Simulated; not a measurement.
Isolated molecules relaxed with PBE0-D4/def2-TZVP; ΔE leaves out vibrations. CCSD(T)/CBS adds triple-zeta CCSD(T) − MP2 to the extrapolated MP2 energy (def2 sets, frozen cores). This one scheme is used for every species. Functionals use def2-TZVPP. B3LYP here is the variant with VWN-RPA as its local correlation; programs differ in this. For Ga outer-core shells are correlated without core-valence functions, which leaves a few kJ/mol of doubt a bond. Scalar relativity is left out up to krypton. One conformer a species, not always the lowest.

Reaction (ligand exchange at a Ga–Cl bond): `C[O][Ga]([Cl])[Cl]` + NH₃ → `C[O][Ga]([NH2])[Cl]` + HCl

| level | ΔE (kJ/mol) | difference from CCSD(T)/CBS |
| --- | --- | --- |
| r2SCAN-D4 | 74.9 | 7.4 |
| PBE0-D4 | 74.4 | 6.9 |
| ωB97X-V | 71.3 | 3.8 |
| ωB97M-V | 72.5 | 5.0 |
| PBE | 73.2 | 5.7 |
| r2SCAN | 75.1 | 7.6 |
| PBE0 | 74.7 | 7.2 |
| B3LYP | 73.2 | 5.7 |
| HF/def2-TZVPP | 81.6 | 14.1 |
| MP2/def2-TZVPP | 69.1 | 1.6 |
| SCS-MP2/def2-TZVPP | 69.0 | 1.5 |
| CCSD(T)/def2-TZVPP | 68.5 | 1.0 |
| HF/def2-QZVPP | 80.7 | 13.2 |
| MP2/def2-QZVPP | 68.2 | 0.7 |
| SCS-MP2/def2-QZVPP | 68.4 | 0.9 |
| HF/CBS(def2) | 80.6 | 13.1 |
| CCSD(T)/CBS | 67.5 | 0 |

Largest T1 diagnostic among the species: 0.013.

In def2-TZVPP, CCSD(T) changes the Hartree–Fock value by −13.1 kJ/mol (the triples alone add −0.0 kJ/mol) and MP2 changes it by −12.5 kJ/mol.

CCSD(T)/CBS has its own doubt, a few kJ/mol and more with outer-core shells, so smaller differences from it don't rank the levels.

Wall-clock times of runs on species here (2 to 10 atoms): B97M-V/def2-TZVPP single point (3 runs), 0.7 to 7.5 s each on 2 to 4 threads; PBE0-D4/def2-TZVP relaxation (4 runs), 0.65 to 33 s each on 2 to 4 threads, plus one NVIDIA H100 GPU for one of the runs. They ran on AMD EPYC 7R13 or Intel Xeon Platinum 8259CL (where recorded). Some hosts and some GPUs were shared, and the program was a development build.
